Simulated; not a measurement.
Values are calculated unless marked as measured or tabulated.
Neutral thorium, 90 electrons, occupied as [Rn] 6d1 7s2 7p1 (not the ground configuration).

Code: a radial shooting solver on a logarithmic mesh with Libxc functionals. Model: scalar-relativistic Kohn-Sham, LDA (Slater exchange, Perdew-Wang correlation), spin-unpolarised, spherical densities, finite nucleus; Fermi nuclear charge, rms radius 5.7848 fm.

Energy parts (eV):
total: -718927.02
kinetic: 836804.05
electron-nucleus: -1812179.29
Hartree: 268419.56
exchange-correlation: -11971.35

Orbitals (lengths in bohr, moments of r in powers of bohr):
| orbital | occ. | eigenvalue (eV) | <r^4> |
|---|---|---|---|
| 1s | 2 | -109830.8 | 2.206e-07 |
| 2s | 2 | -20372.71 | 0.00003054 |
| 2p | 6 | -17069.57 | 0.00002716 |
| 3s | 2 | -5108.087 | 0.001080 |
| 3p | 6 | -4185.323 | 0.001266 |
| 3d | 10 | -3353.063 | 0.0009748 |
| 4s | 2 | -1285.296 | 0.02216 |
| 4p | 6 | -983.3349 | 0.03048 |
| 4d | 10 | -669.0756 | 0.03870 |
| 4f | 14 | -332.3724 | 0.04686 |
| 5s | 2 | -285.5573 | 0.4146 |
| 5p | 6 | -193.1546 | 0.6838 |
| 5d | 10 | -93.5656 | 1.457 |
| 6s | 2 | -48.5957 | 9.698 |
| 6p | 6 | -25.8396 | 22.41 |
| 7s | 2 | -5.7768 | 425.5 |
| 6d | 1 | -4.9047 | 178.9 |
| 7p | 1 | -2.1287 | 1768 |

The highest occupied level is 7p at -2.129 eV. The density falls to 0.001 e/bohr^3 at r = 5.71 bohr. The electron density at the nucleus is 5.703e+06 e/bohr^3 (large components only). Summed over all electrons, <r^2> = 126.4 bohr^2, which gives a Langevin (diamagnetic) susceptibility term of -100 x 10^-6 cm^3/mol.

Run time: the calculation behind this needed 0.21 s on one thread (processor not recorded).
